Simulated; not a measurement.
The numbers below are computed, except where a source is named.
The potassium ion K8+, 11 electrons, occupied as 1s1 2s2 2p6 3s2 (not the ground configuration). Level of theory: scalar-relativistic Kohn-Sham, PBEsol, spin-polarised, spherical densities, finite nucleus; open shells are filled with parallel spins first; Fermi nuclear charge, rms radius 3.4349 fm (a radial shooting solver on a logarithmic mesh with Libxc functionals).

Normalised radial functions P(r) = r R(r), r in bohr:

r,1s down,2s down
0.007306,1.0572,0.3171
0.01031,1.4040,0.4201
0.01442,1.8111,0.5391
0.02018,2.2648,0.6672
0.02846,2.7219,0.7842
0.03983,3.0635,0.8410
0.05574,3.1683,0.7746
0.07862,2.9035,0.4982
0.11,2.2615,-0.0235
0.1552,1.3848,-0.7542
0.2172,0.6237,-1.4275
0.3039,0.1818,-1.7260
0.4286,0.0276,-1.4547
0.5998,0.0019,-0.8325
0.8394,0.0000,-0.2950
1.184,0.0000,-0.0528
1.657,0.0000,-0.0040
2.337,0.0000,-0.0001
3.27,0.0000,0.0000

1s down (empty): eigenvalue -3842.2 eV, 0 radial nodes, <r> = 0.0804 bohr, 90 % of the charge inside 0.143 bohr. 2s down: eigenvalue -558.94 eV, 1 radial node at r = 0.109 bohr, <r> = 0.371 bohr, 90 % of the charge inside 0.575 bohr.

Time and hardware: the calculation behind this took 0.09 s of wall time on one thread (processor not recorded).
